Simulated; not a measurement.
Fl, configuration [Rn] 5f14 6d10 7s2 7p2 (a chosen configuration; the ground configuration is not known). All-electron calculation, scalar-relativistic Kohn-Sham, LDA (Slater exchange, Perdew-Wang correlation), spin-polarised, spherical densities, finite nucleus; open shells are filled with parallel spins first (spin-orbit coupling, left out, can overturn this in heavy ions); Fermi nuclear charge, rms radius 6.1 fm (estimated from 0.836 A^(1/3) + 0.57 fm). Program: a radial shooting solver on a logarithmic mesh with Libxc functionals.

X-ray form factor f0, the Fourier transform of the density (f0(0) = 114):

sin(theta)/lambda (1/angstrom)  f0 (electrons)
0.05                                   112.384
0.1                                    108.341
0.15                                   103.193
0.2                                     97.732
0.25                                    92.337
0.3                                     87.202
0.4                                     78.018
0.5                                     70.278
0.6                                     63.739
0.8                                     53.349
1                                       45.583
1.25                                    38.497
1.5                                     33.311
2                                       25.561

Timing: the run behind this needed 0.43 s of wall time on one thread (processor not recorded).
